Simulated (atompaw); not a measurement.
Pseudopotential generation for praseodymium (Pr): PAW (atompaw), PBEsol, scalar-relativistic.

* Element: praseodymium (Pr)
* Generator: atompaw 4.2.0.5
* Type: PAW
* Functional: PBEsol
* Relativity: scalar-relativistic
* Frozen core: [Kr] 4d10
* Valence charge: 13
* Reference configuration: 4f3 5s2 5p6 5d0 6s1.75 6p0.25
* Partial waves: 5s (bound): rc 2.00 bohr; 6s (bound): rc 3.00 bohr; 5p (bound): rc 1.90 bohr; 6p (bound): rc 3.00 bohr; 5d (bound, empty): rc 3.00 bohr; 5d channel at 1.75 Ry: rc 3.00 bohr; 4f (bound): rc 1.10 bohr; 4f channel at 4.5 Ry: rc 1.10 bohr
* Local potential: troulliermartins scheme with l = 4 at 0 Ry, radius 2.60 bohr
* Core correction: smooth core density matched at 2.55 bohr
* Augmentation charge: sinc compensation charge, radius 2.75 bohr; PAW radius 3.00 bohr; waves and projectors: custom rrkj vanderbiltortho

**Question.** Estimate the cutoffs (Ry, on a coarse ladder) from which the occupation-weighted sum of valence levels, in a spherical-Bessel basis at the reference potential, stays within 10 and 1 mRy of its value at 400 Ry.

**Answer.** 110 Ry and 180 Ry.

**Question.** Does the potential have ghost states?

**Answer.** No extra level below or beside the all-electron valence levels (s, p, d, f tested). The logarithmic derivative shows an extra or strongly shifted pseudo pole above the reference energy (s near 1.43 Ry).

**Question.** Is the overlap operator S = 1 + Σ q|β⟩⟨β| positive definite (Bessel basis up to 400 Ry)?

**Answer.** Yes: its lowest eigenvalue is 0.06 (p channel).

**Question.** Which valence shell sets the plane-wave cutoff?

**Answer.** 4f: its level needs 160 Ry to come within 1 mRy, against 21 Ry for 5p.

Time and hardware: the atompaw run behind this took 73 s (wall time) on one thread (processor not recorded).
